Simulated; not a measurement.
C₃₂H₂₀MnN₄⁺, that is Mn diphenylporphyrin with one electron fewer. The state is a quintet with charge 1. Geometry r2SCAN-D4/def2-SVP, that of the neutral quartet; atoms count from 1.

Cartesian coordinates in Å:
```
C 0.898 3.617 -6.815
C 0.387 4.312 -5.714
C 0.223 3.661 -4.488
C 0.567 2.307 -4.350
C 1.080 1.617 -5.460
C 1.244 2.269 -6.685
C 0.395 1.612 -3.040
C 1.463 1.643 -2.131
C 2.709 2.296 -2.376
C 3.489 2.103 -1.261
C 2.713 1.333 -0.343
N 1.468 1.051 -0.876
C 3.161 0.930 0.914
C 2.423 0.185 1.814
C 2.912 -0.219 3.108
C 1.915 -0.932 3.704
C 0.809 -0.969 2.780
N 1.129 -0.278 1.616
C -0.396 -1.611 3.041
C -0.567 -2.307 4.350
C -0.220 -3.661 4.486
C -0.382 -4.313 5.712
C -0.894 -3.621 6.814
C -1.244 -2.273 6.685
C -1.082 -1.620 5.460
C -1.464 -1.640 2.132
C -2.711 -2.293 2.378
C -3.491 -2.099 1.263
C -2.715 -1.329 0.344
N -1.470 -1.047 0.878
C -3.163 -0.927 -0.913
C -2.424 -0.183 -1.813
C -2.912 0.219 -3.108
C -1.915 0.930 -3.705
C -0.809 0.969 -2.781
N -1.131 0.279 -1.615
H 1.026 4.127 -7.774
H 0.115 5.367 -5.809
H -0.175 4.200 -3.623
H 1.350 0.562 -5.353
H 1.644 1.720 -7.543
H 2.956 2.834 -3.290
H 4.504 2.451 -1.074
H 4.170 1.224 1.208
H 3.902 0.023 3.493
H 1.910 -1.401 4.687
H 0.179 -4.199 3.621
H -0.108 -5.368 5.806
H -1.021 -4.131 7.773
H -1.645 -1.726 7.543
H -1.354 -0.565 5.354
H -2.958 -2.832 3.291
H -4.506 -2.448 1.075
H -4.172 -1.221 -1.207
H -3.902 -0.025 -3.493
H -1.909 1.398 -4.688
Mn -0.001 0.001 0.001
```

Single mean-field runs in def2-SVP are fitted with def2-universal-jkfit.

(1) Estimate the Mulliken populations of the heavy atoms from the PBE0/def2-SVP orbitals of the program.

(2) Where does the spin sit?

(3) And the Mayer bond orders between heavy atoms (over 0.3, the first 40 of 46)?

Results:

(1) 
| atom | charge (e) | spin (α − β) | d electrons |
| --- | --- | --- | --- |
| C1 | 0.00 | 0.00 | – |
| C2 | -0.02 | 0.00 | – |
| C3 | 0.03 | 0.00 | – |
| C4 | -0.21 | 0.00 | – |
| C5 | 0.03 | 0.00 | – |
| C6 | -0.02 | 0.00 | – |
| C7 | -0.05 | -0.01 | – |
| C8 | 0.17 | 0.01 | – |
| C9 | 0.02 | 0.01 | – |
| C10 | 0.01 | 0.01 | – |
| C11 | 0.16 | 0.01 | – |
| N12 | -0.49 | -0.09 | – |
| C13 | -0.05 | -0.01 | – |
| C14 | 0.17 | 0.01 | – |
| C15 | 0.01 | 0.01 | – |
| C16 | 0.02 | 0.01 | – |
| C17 | 0.16 | 0.01 | – |
| N18 | -0.50 | -0.09 | – |
| C19 | -0.05 | -0.01 | – |
| C20 | -0.21 | 0.00 | – |
| C21 | 0.03 | 0.00 | – |
| C22 | -0.02 | 0.00 | – |
| C23 | 0.00 | 0.00 | – |
| C24 | -0.02 | 0.00 | – |
| C25 | 0.03 | 0.00 | – |
| C26 | 0.17 | 0.01 | – |
| C27 | 0.02 | 0.01 | – |
| C28 | 0.01 | 0.01 | – |
| C29 | 0.16 | 0.01 | – |
| N30 | -0.49 | -0.09 | – |
| C31 | -0.05 | -0.01 | – |
| C32 | 0.17 | 0.01 | – |
| C33 | 0.01 | 0.01 | – |
| C34 | 0.02 | 0.01 | – |
| C35 | 0.16 | 0.01 | – |
| N36 | -0.50 | -0.09 | – |
| Mn57 | 1.14 | 4.20 | 4.99 |
Mulliken values depend strongly on the basis.

(2) Summed by element: C 0.16, N -0.35, H 0.00, Mn 4.20, of 4 unpaired in all. Largest on single atoms: Mn57 4.20, N18 -0.09, N36 -0.09.

(3) N12–Mn57 0.64 (2.01 Å); N18–Mn57 0.64 (1.99 Å); N30–Mn57 0.64 (2.01 Å); N36–Mn57 0.64 (1.99 Å); C1–C2 1.39 (1.40 Å); C1–C6 1.39 (1.40 Å); C2–C3 1.38 (1.40 Å); C3–C4 1.39 (1.40 Å); C4–C5 1.39 (1.40 Å); C4–C7 1.00 (1.49 Å); C5–C6 1.38 (1.40 Å); C7–C8 1.33 (1.40 Å); C7–C35 1.36 (1.39 Å); C8–C9 1.23 (1.43 Å); C8–N12 1.15 (1.39 Å); C9–C10 1.49 (1.37 Å); C10–C11 1.18 (1.43 Å); C11–N12 1.16 (1.38 Å); C11–C13 1.33 (1.39 Å); C13–C14 1.36 (1.38 Å); C14–C15 1.16 (1.44 Å); C14–N18 1.15 (1.39 Å); C15–C16 1.51 (1.36 Å); C16–C17 1.21 (1.44 Å); C17–N18 1.14 (1.39 Å); C17–C19 1.36 (1.39 Å); C19–C20 1.00 (1.49 Å); C19–C26 1.33 (1.40 Å); C20–C21 1.39 (1.40 Å); C20–C25 1.39 (1.40 Å); C21–C22 1.38 (1.40 Å); C22–C23 1.39 (1.40 Å); C23–C24 1.39 (1.40 Å); C24–C25 1.38 (1.40 Å); C26–C27 1.23 (1.43 Å); C26–N30 1.15 (1.39 Å); C27–C28 1.49 (1.37 Å); C28–C29 1.18 (1.43 Å); C29–N30 1.16 (1.38 Å); C29–C31 1.33 (1.39 Å).
